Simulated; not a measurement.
Reaction (substitution at a C–Ga bond): `F[CH2][GaH][I]` + `O[SiH2]O` → `O[SiH2]OCF` + `[GaH2][I]`

Isolated molecules relaxed with PBE0-D4/def2-TZVP; ΔE leaves out vibrations. CCSD(T)/CBS adds triple-zeta CCSD(T) − MP2 to the extrapolated MP2 energy (def2 sets, frozen cores). Functionals use def2-TZVPP. def2 core potentials past Kr. For Ga, I outer-core shells are correlated without core-valence functions, which leaves a few kJ/mol of doubt a bond. Scalar relativity is left out up to krypton. Each species was taken in one conformer, which may not be the lowest.

```
         species  B2PLYP energy (Eh)
`F[CH2][GaH][I]`         -2361.78676
      `O[SiH2]O`          -442.30674
    `O[SiH2]OCF`          -580.81815
     `[GaH2][I]`         -2223.26511
```

**Question.** Work out ΔE.

**Answer.** ΔE = (-580.81815) + (-2223.26511) − (-2361.78676) − (-442.30674) = 0.01024 Eh = +6.4 kcal/mol. CCSD(T)/CBS gives +7.9 kcal/mol.

Largest T1 diagnostic among the species: 0.012.

From PBE to PBE0 (25 % exact exchange), in def2-TZVPP and without D4, ΔE moves by −0.9 kcal/mol. In def2-TZVPP, CCSD(T) changes the Hartree–Fock value by +4.5 kcal/mol (the triples alone add +0.3 kcal/mol) and MP2 changes it by +5.9 kcal/mol.

Wall times of runs on species here (4 to 10 atoms): PBE0-D4/def2-TZVPP single point (4 runs), 0.9 to 3.9 s each; CCSD(T)/def2-TZVPP single point (4 runs), 11 s to 3.5 min each. They ran on 2 to 4 threads of Arm Neoverse N1 or Arm Neoverse V1 (where recorded). Some hosts were shared with other jobs. The program was a development build.
